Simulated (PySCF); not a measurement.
Phenylgermane, C₆H₈Ge.
Structure used (PBE0-D3(BJ)/def2-TZVP), in Å, numbered top down from 1:
```
atom  x, y, z in Å
Ge1    2.283    0.245   -0.571
C2     0.354    0.441   -0.403
C3    -0.477   -0.678   -0.370
C4    -1.850   -0.538   -0.234
C5    -2.412    0.726   -0.128
C6    -1.597    1.847   -0.160
C7    -0.223    1.704   -0.297
H8     2.896   -0.262    0.747
H9     2.620   -0.768   -1.678
H10    2.897    1.612   -0.914
H11   -0.054   -1.674   -0.456
H12   -2.483   -1.418   -0.211
H13   -3.485    0.837   -0.021
H14   -2.031    2.838   -0.080
H15    0.402    2.590   -0.326
```

Level: wB97X-D/pcSseg-2 in PySCF, non-relativistic, on one gas-phase PBE0-D3(BJ)/def2-TZVP geometry that isn't relaxed in the solvent. The solvent is an IEF-PCM continuum (Bondi radii, 1.10 Å for H, scaled by 1.2). Specific hydrogen bonds and non-electrostatic terms are outside this model. Spin–orbit coupling is left out although an atom past zinc is present.

Gas phase at wB97X-D/pcSseg-2: HOMO -9.12 eV, LUMO 1.13 eV, dipole 0.76 D.

Problem. What does the continuum do to the energy, the frontier levels and the dipole at wB97X-D/pcSseg-2 in chloroform?

Solution. 
| solvent | ε | E(solvent) − E(gas) (kcal/mol) | polarisation term (kcal/mol) | distortion of the solute (kcal/mol) | HOMO (eV) | LUMO (eV) | dipole (D) |
| --- | --- | --- | --- | --- | --- | --- | --- |
| chloroform | 4.711 | -1.62 | -1.76 | 0.14 | -9.09 | 1.16 | 0.87 |

The first energy column is the sum of the next two and covers electrostatics alone.

Problem. Give the dipole vector in the frame of the coordinates (D, pointing from negative to positive charge), gas and chloroform.

Solution. Gas (-0.75, 0.07, 0.07), solvent (-0.87, 0.08, 0.08). Its length changes by +15 % and its direction by less than 1°.

Time: 2.4 min wall, 5.3 min CPU; peak memory 3.1 GiB. Hardware: 2 threads, AMD EPYC (x86_64), no GPU, shared host with 64 logical CPUs at a one-minute load of 63. This is the whole shielding run at wB97X-D/pcSseg-2 in chloroform, SCF included.

Note: wB97X-D ran without an empirical dispersion term, which enters the total energy and its gradient alone.
